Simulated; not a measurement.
S+, 15 electrons, occupied as [Ne] 3s2 3p3. Method: scalar-relativistic Kohn-Sham, exchange-only B88, spin-unpolarised, spherical densities, point nucleus; computed with a radial shooting solver on a logarithmic mesh with Libxc functionals.

Unscreened Slater integrals over Kohn-Sham orbitals (cm^-1).

F0(3p,3p): 104110
F2(3p,3p): 52199
F0(3p,3s): 111550
G1(3p,3s): 73295
F0(3p,2p): 142720
F2(3p,2p): 23208
G0(3p,2p): 9267.5
G2(3p,2p): 9185.6
F0(3p,2s): 141190
G1(3p,2s): 7122.4
F0(3s,3s): 120780
F0(3s,2p): 161040
G1(3s,2p): 11781
F0(3s,2s): 159670
G0(3s,2s): 9418.1
F0(2p,2p): 455500
F2(2p,2p): 210540
F0(2p,2s): 431200
G1(2p,2s): 255460
F0(2s,2s): 415190

Derived for the open shells (J is the average intra-shell exchange parameter used in DFT+U). 3p: J = F2/5 = 10440 cm^-1.

The run behind this needed 0.09 s of wall time on one thread (processor not recorded).
